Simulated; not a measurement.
All-electron atom: Zn II in [Ar] 3d8 4s1 5s2 (not the ground configuration).

All-electron calculation, scalar-relativistic Kohn-Sham, RPBE, spin-unpolarised, spherical densities, finite nucleus; Fermi nuclear charge, rms radius 3.9283 fm. Program: a radial shooting solver on a logarithmic mesh with Libxc functionals.

Energy parts (eV):
| part | energy |
|---|---|
| total | -48815.061 |
| kinetic | 49595.938 |
| electron-nucleus | -116613.468 |
| Hartree | 20118.158 |
| exchange-correlation | -1915.689 |

Orbitals (lengths in bohr, moments of r in powers of bohr; r(max) is where P^2 peaks):
orbital  occ.  eigenvalue (eV)   r(max)
1s          2        -9565.830  0.03290
2s          2        -1198.944   0.1892
2p          6        -1044.242   0.1522
3s          2        -167.2515   0.5856
3p          6        -120.9321   0.5884
3d          8         -45.9394   0.5515
4s          1         -25.7629    1.729
4p          0         -16.7658    2.002
5s          2          -7.5895    4.526
4d          0          -6.5775    3.494

The highest occupied level is 5s at -7.590 eV. The configuration is held as typed, so some empty levels lie below it. The electron density at the nucleus is 2.537e+04 e/bohr^3 (large components only). Summed over all electrons, <r^2> = 67.10 bohr^2, which gives a Langevin (diamagnetic) susceptibility term of -53.1 x 10^-6 cm^3/mol.

Cost: the run behind this needed 0.14 s of wall time on one thread (processor not recorded).
